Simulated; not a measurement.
`BB1CC1` → `BBC=C`  (isomerisation)

Gas-phase electronic energies from the program, PBE0-D4/def2-TZVP geometries. CCSD(T)/CBS is the MP2 limit (def2-TZVPP, def2-QZVPP) plus CCSD(T) − MP2 in def2-TZVPP, frozen cores. DFT in def2-TZVPP. B3LYP here is the variant with VWN-RPA as its local correlation; programs differ in this. One conformer a species, not always the lowest.

`BB1CC1`:

Z-matrix (Å, degrees):
```
C
B 1 1.556
C 1 1.495 2 61.3
H 1 1.086 2 117.4 3 109.7
H 1 1.086 2 117.3 3 -109.7
B 2 1.597 1 151.2 3 180.0
H 3 1.086 1 118.9 2 107.2
H 3 1.086 1 118.9 2 -107.2
H 6 1.199 2 121.7 1 -90.0
H 6 1.199 2 121.7 1 90.0
```

`BBC=C`:

Cartesian coordinates in Å:
```
B 0.045 0.819 -1.930
B 0.265 0.482 -0.339
C -0.347 -0.655 0.508
C -0.054 -0.783 1.807
H 0.765 0.377 -2.785
H -0.806 1.574 -2.315
H 1.011 1.228 0.253
H -1.032 -1.383 0.077
H 0.623 -0.087 2.295
H -0.469 -1.573 2.429
```

```csv
level,ΔE (kJ/mol),difference from CCSD(T)/CBS
B97M-V,8.6,24.0
PBE0-D4,9.3,24.7
B3LYP-D4,-14.7,0.7
BHLYP-D4,-18.8,-3.4
CAM-B3LYP-D4,-10.0,5.4
ωB97M-V,-4.3,11.1
PBE,11.0,26.4
r2SCAN,8.8,24.2
PBE0,9.5,24.9
r2SCANh,8.4,23.8
BHLYP,-18.6,-3.2
CAM-B3LYP,-9.8,5.6
HF/def2-SVP,-36.1,-20.7
CCSD/def2-TZVPP,-18.7,-3.3
HF/CBS(def2),-42.7,-27.3
MP2/CBS(def2),-5.1,10.3
CCSD(T)/CBS,-15.4,0
```

Task: What do rigid-rotor, harmonic-oscillator terms from PBE0-D4/def2-TZVP frequencies (298.15 K, 1 bar) make of the CCSD(T)/CBS value? (Estimate.)

Result: the program gave: ΔZPE = -3.8 kJ/mol, ΔH = -18.0 kJ/mol, ΔS = 15 J/(mol·K), ΔG = -22.6 kJ/mol.

Largest T1 diagnostic among the species: 0.014.

In def2-TZVPP, CCSD(T) changes the Hartree–Fock value by +24.7 kJ/mol (the triples alone add +0.8 kJ/mol) and MP2 changes it by +34.9 kJ/mol. At CCSD(T), def2-SVP lies −3.1 kJ/mol from the extrapolated value and def2-TZVPP −2.5 kJ/mol. Leaving LDA and LC-ωPBE aside and taking each functional with its dispersion term where it has one, the values, not all of them listed here, spread over 29.6 kJ/mol, from BHLYP-D4 to PBE-D4. LDA lies +21.7 kJ/mol from PBE without D4.

CCSD(T)/CBS has its own doubt, a few kJ/mol and more with outer-core shells, so smaller differences from it don't rank the levels.

Wall times of runs on species here (10 atoms): PBE0-D4/def2-TZVPP single point (2 runs), 2.3 to 2.6 s each; CCSD(T)/def2-SVP single point (2 runs), 2.5 s each; CAM-B3LYP-D4/def2-TZVPP single point (2 runs), 2.8 to 3.1 s each; B97M-V/def2-TZVPP single point (2 runs), 6 to 9 s each; MP2/def2-QZVPP single point (2 runs), 22 s each; PBE0-D4/def2-TZVP vibrational analysis (2 runs), 1.7 to 1.9 min each. They ran on 2 threads of AMD EPYC 7B13 or Arm Neoverse V1. The hosts were shared, and the program was a development build.
